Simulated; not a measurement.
Results of a calculation; reference values are marked as such.
Co III, 25 electrons, occupied as [Ar] 3d7.

Level of theory: scalar-relativistic Kohn-Sham, PBE, spin-polarised, spherical densities, point nucleus; open shells are filled with parallel spins first (a radial shooting solver on a logarithmic mesh with Libxc functionals).

Energy parts (eV):
part                      energy
total                 -37885.878
kinetic                38376.047
electron-nucleus      -90290.393
Hartree                15634.332
exchange-correlation   -1605.864

Orbitals (lengths in bohr, moments of r in powers of bohr; r(90%) holds 90 % of the orbital's charge):
| orbital | occ. | eigenvalue (eV) | <1/r> | r(90%) |
|---|---|---|---|---|
| 1s down | 1 | -7612.055 | 27.03 | 0.100 |
| 1s up | 1 | -7612.046 | 27.03 | 0.100 |
| 2s up | 1 | -918.2021 | 5.811 | 0.396 |
| 2s down | 1 | -916.6598 | 5.818 | 0.395 |
| 2p up | 3 | -788.9950 | 5.703 | 0.369 |
| 2p down | 3 | -787.8326 | 5.709 | 0.368 |
| 3s up | 1 | -122.8371 | 1.833 | 1.16 |
| 3s down | 1 | -119.4875 | 1.827 | 1.16 |
| 3p up | 3 | -86.0668 | 1.689 | 1.26 |
| 3p down | 3 | -82.7815 | 1.681 | 1.26 |
| 3d up | 5 | -28.3075 | 1.322 | 1.74 |
| 3d down | 2 | -25.2908 | 1.293 | 1.82 |
| 4s up | 0 | -21.3534 | 0.5439 | 3.53 |
| 4s down | 0 | -20.3432 | 0.5290 | 3.62 |
| 4p up | 0 | -14.9739 | 0.4489 | 4.25 |
| 4p down | 0 | -14.2364 | 0.4345 | 4.38 |

The highest occupied level is 3d down at -25.291 eV. For comparison, the ionisation energy in NIST's Atomic Spectra Database is 33.5 eV (semi-empirical). In exact Kohn-Sham theory the highest level is minus the ionisation energy, but local and semilocal functionals leave it too shallow, through self-interaction and a potential that decays too fast; potentials with the right tail come closer. Summed over all electrons, <r^2> = 16.10 bohr^2, which gives a Langevin (diamagnetic) susceptibility term of -12.8 x 10^-6 cm^3/mol. Spin moment in Bohr magnetons: 3. The density falls to 0.001 e/bohr^3 at r = 3.01 bohr.

The run behind this took 0.14 s (wall time) on one thread (processor not recorded).
